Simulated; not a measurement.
Saddle point of C$_{3}$H$_{10}$Si, singlet (C₃H₁₀Si (CC(C)[SiH3]) → C₃H₆ (C=CC) + SiH₄; bonds formed: Si1–H5; bonds broken: Si1–C2, C4–H5), PBE0-D4/def2-TZVP structure:

```xyz
14
angstrom
Si 0.6773 -0.7021 1.2741
C -0.6754 -0.0420 -0.3324
C -0.1352 -0.2396 -1.7230
C -0.4438 1.1497 0.3717
H 0.6200 0.8894 1.5256
H -0.5971 -0.8093 2.0502
H 1.6916 -0.4072 0.2172
H 1.4283 -1.8276 1.9644
H -1.5989 -0.5632 -0.1056
H -0.8194 0.1880 -2.4644
H 0.8342 0.2473 -1.8441
H -0.0077 -1.2966 -1.9649
H 0.1904 1.9128 -0.0704
H -1.1643 1.5006 1.1018
```

Energies are electronic, without zero-point energy. Barriers and step energies count from the start structure reached by relaxing down the imaginary mode; all methods use the PBE0-D4 structures, on which another method's saddle can fall below an end. Program: an electronic-structure code. Basis: def2-TZVPP, with def2-QZVPP for the basis limit. Cores are frozen in the correlated methods. B3LYP uses VWN-RPA correlation. Extrapolation: Hartree–Fock as exp(−7.88 √X), correlation as X^−2.97.

| method | barrier (kJ/mol) | step energy (kJ/mol) |
| --- | --- | --- |
| SPW92 | 294.3 | 143.7 |
| PBE-D4 | 304.9 | 116.7 |
| BLYP-D4 | 317.9 | 93.2 |
| r2SCAN-D4 | ? | 118.7 |
| B97M-V | 326.7 | 112.3 |
| PBE0-D4 | 331.5 | 126.9 |
| B3LYP-D4 | 338.9 | 103.2 |
| r2SCAN0-D4 | 341.5 | 126.4 |
| BHLYP-D4 | 370.0 | 111.9 |
| CAM-B3LYP-D4 | 355.2 | 111.2 |
| wB97X-V | 355.8 | 122.2 |
| wB97M-V | 343.3 | 116.3 |
| B2PLYP | 346.1 | 106.2 |
| PBE-QIDH | 350.8 | 132.5 |
| RPA on PBE | ? | 107.0 |
| HF | 417.8 | 90.5 |
| MP2 | ? | 123.1 |
| CCSD | 363.3 | 111.7 |
| CCSD(T) | 348.5 | 111.8 |

Problem. Fill in the withheld barriers. (Judge from chemistry; the value comes from the calculation.)

Solution. The calculation gives: RPA on PBE 343.3; r2SCAN-D4 323.3; MP2 349.9 kJ/mol. Each is the energy of the saddle less that of the start structure, by the same method.

For comparison, the barrier by CCSD(T) at an estimated basis limit (MP2 extrapolated from triple and quadruple zeta, plus CCSD(T) − MP2 in triple zeta) is 347.7 kJ/mol.

T1 diagnostic: at most 0.016.

For scale, one of the runs: CCSD(T)/def2-TZVPP, 275 basis functions, launched by `dft run in.yaml --threads 4 --pin off --events-out ev --progress --plain --max-ram 9574MiB`. Time: 2.9 min of wall clock on 4 CPU threads of an Arm Neoverse V2; the host was shared. Peak host memory: 7.4 GiB.
